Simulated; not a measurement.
Results of a calculation; reference values are marked as such.
Sb V, 47 electrons, occupied as [Kr] 4d10 5s1 (the NIST ground configuration). Code: a radial shooting solver on a logarithmic mesh with Libxc functionals. Model: Dirac Kohn-Sham, PBEsol, spin-unpolarised, spherical densities, finite nucleus; Fermi nuclear charge, rms radius 4.6802 fm.

X-ray form factor f0, the Fourier transform of the density (f0(0) = 47):

sin(theta)/lambda (1/angstrom),f0 (electrons)
0.05,46.549
0.1,45.262
0.15,43.315
0.2,40.937
0.25,38.347
0.3,35.724
0.4,30.830
0.5,26.766
0.6,23.612
0.8,19.415
1,16.691
1.25,13.874
1.5,11.332
2,7.650

Cost: the calculation behind this needed 0.12 s on one thread of Intel Xeon Platinum 8488C. The host was shared with other jobs, which can slow a run.
